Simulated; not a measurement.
The numbers below are computed, except where a source is named.
Correlation energies from several functionals, in hartree. Species: W70+ [He] 2s2; Cd2+ [Kr] 4d10; Ca+ [Ar] 4s1; K+ [Ar]. Code: a radial shooting solver on a logarithmic mesh with Libxc functionals. Model: non-relativistic Kohn-Sham, PBE, spin-polarised, spherical densities, point nucleus. Every spin shell is full or empty, so the densities are truly spherical. Functionals are evaluated on that one density, not self-consistently.

[
 {"functional": "PW92", "W70+": "-0.56940", "Cd2+": "-4.4725", "Ca+": "-1.5363", "K+": "-1.4710"},
 {"functional": "VWN5", "W70+": "-0.57081", "Cd2+": "-4.4923", "Ca+": "-1.5435", "K+": "-1.4777"},
 {"functional": "Wigner", "W70+": "-0.22364", "Cd2+": "-2.4778", "Ca+": "-0.95834", "K+": "-0.93957"},
 {"functional": "PBE", "W70+": "-0.11305", "Cd2+": "-2.4916", "Ca+": "-0.74949", "K+": "-0.72443"},
 {"functional": "LYP", "W70+": "-0.14411", "Cd2+": "-2.3670", "Ca+": "-0.80439", "K+": "-0.77195"},
 {"functional": "AM05", "W70+": "-0.49971", "Cd2+": "-4.1667", "Ca+": "-1.3979", "K+": "-1.3380"},
 {"functional": "TPSS", "W70+": "-0.11548", "Cd2+": "-2.4933", "Ca+": "-0.75220", "K+": "-0.72884"},
 {"functional": "Tao-Mo", "W70+": "-0.091815", "Cd2+": "-2.4064", "Ca+": "-0.69433", "K+": "-0.67017"}
]

Run times: 4 timed runs behind this took 0.07 to 0.18 s of wall time each, on one thread (processor not recorded).
